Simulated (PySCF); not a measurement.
# Structure elucidation problem

Molecular formula: C6H8F3N3. Simulated spectra:

¹H NMR (400 MHz, computed): δ 4.40 (q, 2H), 2.58 (s, 3H), 1.42 (t, 3H).

¹³C{¹H} NMR (computed): δ 143.0 (C), 140.2 (C), 132.0 (C), 44.5 (CH2), 18.5 (CH3), 9.9 (CH3).

Gas phase, a single conformation, averaged over atoms made equivalent by symmetry, fast rotation or ring inversion, no relativistic terms. Coordinates at the GFN2-xTB level; PBE0/pcSseg-1 with gauge-including orbitals; PySCF 2.14.0 with density-fitted response routines.

Referencing at the same level of theory: ¹H (σ = 31.72 ppm) and ¹³C (σ = 186.93 ppm) vs TMS.

Question: Which candidate is it?
A. CCn1nc(C)c(C(F)(F)F)n1
B. CC(C)n1ncc(C(F)(F)F)n1
C. CC(C)n1nncc1C(F)(F)F
D. CCn1nnc(C(F)(F)F)c1C

Answer: D. 

- Rings plus π bonds: 3 (1 ring in the answer).
- 6 carbon signals for 6 carbons: no two carbons are equivalent.
- Carbon types of the structure: 3 × C, 1 × CH2, 2 × CH3, which accounts for all hydrogens.
- δC 143.0, 140.2: substituted aromatic carbon next to a ring nitrogen.
- δC 132.0: CF3 carbon; 3 electronegative neighbours deshield it.
- δC 44.5: sp3 CH2 bonded to N; the inductive effect lowers its shielding.
- δC 18.5: methyl carbon; a saturated carbon with 1 carbon neighbour and no heteroatom attached.
- δH 4.40: hydrogen on an sp3 CH2 bonded to N; its carbon carries N, an electronegative neighbour.

The others: CC(C)n1nncc1C(F)(F)F would give 5 carbon signals, not 6; CC(C)n1ncc(C(F)(F)F)n1 would give 5 carbon signals, not 6; CCn1nc(C)c(C(F)(F)F)n1 has carbons computed at 149.8, 142.7, 131.7, 51.7, 19.3, 12.3.

Splittings by ¹⁹F in the carbon and heteronuclear signals aren't shown, as no couplings were computed. Shifts are as computed. Against solution values, carbons near 30 ppm lie about +3 ppm off and those near 130 ppm about +5 ppm. Of 1211 compounds with measured shifts, 218 miss one by over three times the rms of a fit or turn the order of signals round; such compounds aren't used in these exercises. No couplings were computed; multiplicities are counted from neighbouring protons, with m where these are inequivalent, close in shift, in a saturated or five-membered ring or joined by F or P, and br s for small geminal =CH2 splittings.

Time and hardware: 4 timed runs behind this (PBE0/pcSseg-1 NMR shielding; inputs of 20 atoms) needed 52 s to 2.5 min of wall time each, on one thread of Arm Neoverse V1 (where recorded). Some hosts were shared, so the times are rough.
